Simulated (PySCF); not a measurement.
Polarisability and C₆ of Po⁻ (polonium, charge -1)

[Xe] 4f14 5d10 6s2 6p5, 2P determinant. All numbers are calculated (PySCF 2.14, scalar relativity by spin-free X2C-1e, in x2c-TZVPPall with one added diffuse shell each of s, p, d, f type (12s8p7d4f, 99 functions)). Coupled (time-dependent) response in atomic units; α is the mean over directions.

```tsv
method	mean α (bohr³)	α xx, yy, zz	C₆ (like pair)	S(−4)
PBE0	97.42	84.47, 103.9, 103.9	1713	2095
```

S(−4) is the Cauchy moment in α(ω) = α(0) + S(−4) ω² + …

Spin-orbit coupling is absent.

α(iu) at PBE0:

```csv
u (hartree),α(iu) (bohr³)
0,97.42
0.0500,92.50
0.100,80.74
0.200,55.26
0.300,37.82
0.500,20.58
0.750,11.97
1.00,8.043
1.50,4.589
2.00,3.079
3.00,1.726
5.00,0.7860
```

A single London oscillator, α(iu) = α/(1 + u²/ω²), gives C₆ = (3/4) ω α². Matching the computed C₆ needs ω = 4 × 1713 / (3 × 97.42²) = 0.241 hartree.

For an ion, C₆ is the dispersion term alone; charge-induced terms of lower order in 1/R come first.

The components differ because the open shell of this determinant is not spherical; for a pure term their mean is the scalar polarisability.

Spin-orbit coupling, absent here, splits the open shell strongly. The outer electron is barely bound at this level, so radii and moments hang on the diffuse functions.
